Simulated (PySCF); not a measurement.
Several molecules and their computed UV-vis stick spectra, shuffled. Computed with TDDFT CAM-B3LYP/def2-SVPD, vertical, gas phase, core orbitals frozen in the response in PySCF. Geometries: PBE0-D3(BJ)/def2-SVP; one conformer of each isolated species. Triplets are in the Tamm–Dancoff approximation. Relativistic effects are left out although some hold elements past zinc.

A. `CC(C)(C)Sc1ccccc1`
B. `CCOC1=CO[BH2-][O+]=C1`
C. `F[SiH2]S[SiH3]`
D. `F[C](F)([GeH2][C](N)=O)F`
E. `CC(C)[SiH2]O[SiH3]`

Lowest singlet levels (six at most, fewer where fewer were computed) with oscillator strengths:

1. 6.35 eV (f 0.018); 6.53 eV (f 0.014); 6.78 eV (f 0.010); 7.39 eV (f 0.031); 7.61 eV (f 0.007); 7.77 eV (f 0.067); T1 5.95 eV
2. 5.04 eV (f 0.003); 6.82 eV (f 0.024); 6.99 eV (f 0.006); 7.28 eV (f 0.189); 7.66 eV (f 0.187); 7.69 eV (f 0.036); T1 4.47 eV
3. 7.09 eV (f 0.001); 7.36 eV (f 0.003); 7.58 eV (f 0.008); 7.98 eV (f 0.003); 8.30 eV (f 0.088); 8.33 eV (f 0.012); T1 6.83 eV
4. 3.53 eV (f 0.058); 4.98 eV (f 0.002); 5.08 eV (f 0.043); 6.19 eV (f 0.024); 6.60 eV (f 0.005); 6.75 eV (f 0.043); T1 2.10 eV
5. 4.86 eV (f 0.000); 5.35 eV (f 0.001); 5.69 eV (f 0.003); 5.89 eV (f 0.158); 6.17 eV (f 0.003); 6.48 eV (f 0.004); T1 3.99 eV

**Question.** Which spectrum belongs to which structure?

**Answer.** 1 = C, 2 = D, 3 = E, 4 = B, 5 = A.
- A: S1 at 4.86 eV, HOMO→LUMO (92%); Löwdin shares by element: HOMO sulfur 70%, carbon 14% or more (atoms not listed hold the other 16%); LUMO carbon 60% or more (atoms not listed hold the other 40%); HOMO -7.81 and LUMO 0.32 eV; point group Cs, 1 of its 6 listed states under f = 0.0005.
- B: S1 at 3.53 eV, HOMO→LUMO (96%); Löwdin shares by element: HOMO oxygen 49%, carbon 19% or more (atoms not listed hold the other 32%); LUMO carbon 51% or more, oxygen 30% or more (atoms not listed hold the other 19%); HOMO -7.95 and LUMO -1.36 eV.
- C: S1 at 6.35 eV, HOMO→LUMO (87%); Löwdin shares by element: HOMO sulfur 71%, silicon 19%; LUMO silicon 38%, sulfur 26%, hydrogen 8% or more (atoms not listed hold the other 27%); HOMO -9.16 and LUMO 0.54 eV.
- D: S1 at 5.04 eV, HOMO→LUMO (86%); Löwdin shares by element: HOMO oxygen 56%, carbon 16% or more, germanium 12%, nitrogen 6%; LUMO carbon 28% or more, germanium 21%, oxygen 19%, nitrogen 13% (atoms not listed hold the other 18%); HOMO -8.96 and LUMO 0.52 eV.
- E: S1 at 7.09 eV, HOMO→LUMO (81%); Löwdin shares by element: HOMO carbon 34% or more, silicon 18% or more, oxygen 14% (atoms not listed hold the other 34%); LUMO silicon 45%, oxygen 11%, hydrogen 8% or more (atoms not listed hold the other 37%); HOMO -9.22 and LUMO 0.92 eV.

Timing: 5 timed runs behind this (TDDFT CAM-B3LYP/def2-SVPD; inputs of 9 to 25 atoms) took 22 s to 8.6 min of wall time each (median 4.7 min), on 1 to 2 threads of various AMD EPYC, Arm Neoverse and Intel Xeon processors (where recorded). Some hosts were shared, so the times are rough.
